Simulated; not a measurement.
Trial structure: [CuF]+, multiplicity 4.

```xyz
2

Cu    -0.4685    -0.3709    -0.6054
F      0.4685     0.3709     0.6054
```
Charge +1, spin multiplicity 4.

**Question.** Where does a relaxation with PBE0/def2-TZVP, unrestricted take it?

**Answer.** After 7 energy evaluations the energy has fallen by 15.7 kcal/mol and the Cu–F distance has grown so far that the bond counts as broken. The end point (C∞v): minimum.

Final geometry:
```xyz
2

Cu    -0.6381    -0.5052    -0.8246
F      0.6381     0.5052     0.8246
```

At this level the state lies 91.7 kcal/mol above the end found at multiplicity 2. At the end point <S²> = 3.75. Bonds are judged by distance (1.2 times the sum of covalent radii, 1.32 for bridging hydrogen, 1.5 where pieces are held stiffly; atoms across a flat four-ring of two O, N, S or halogen bridges, and doubly bridged s-block atoms, are not joined).
